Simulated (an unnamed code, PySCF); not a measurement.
Ge(H)(Me)2(OH) (C2H8GeO), SMILES [CH3][GeH]([CH3])[OH].

Coordinates come from a PBE0-D3(BJ)/def2-SVP optimisation. The structure was generated by enumeration, and PubChem lists no compound with its InChIKey, so it may never have been made. One conformer was computed; it need not be the lowest.

Vertical ionisation energy (IE) and electron affinity (EA) in eV. Rows of orbital energies are one-electron estimates. Where ΔSCF, EOM or ADC give a negative EA the extra electron is unbound and the value depends on the basis.

| level | IE | EA |
|---|---|---|
| −ε(HOMO), −ε(LUMO), B3LYP/def2-TZVP (PySCF) | 7.64 | -0.34 |
| −ε(HOMO), −ε(LUMO), PBE/def2-TZVP (PySCF) | 6.38 | 0.16 |
| ΔSCF, PBE0/def2-SVPD (unnamed code), final states of multiplicity 2 and 2 | … | … |
| ΔSCF, PBE/def2-SVPD (unnamed code), final states of multiplicity 2 and 2 | 9.62 | -1.18 |

Complete the blanks. (The exact figures need the calculation; the answer reports its results.)


- ΔSCF, PBE0/def2-SVPD (unnamed code), final states of multiplicity 2 and 2, IE: 10.00
- ΔSCF, PBE0/def2-SVPD (unnamed code), final states of multiplicity 2 and 2, EA: -1.35

What vertical singlet–triplet gap does ΔSCF give with PBE0/def2-SVPD (unnamed code) and with PBE/def2-SVPD (unnamed code)? (Estimate from the structure and the level; the computed values follow.)

6.50 and 6.07 eV (triplet above singlet where positive).
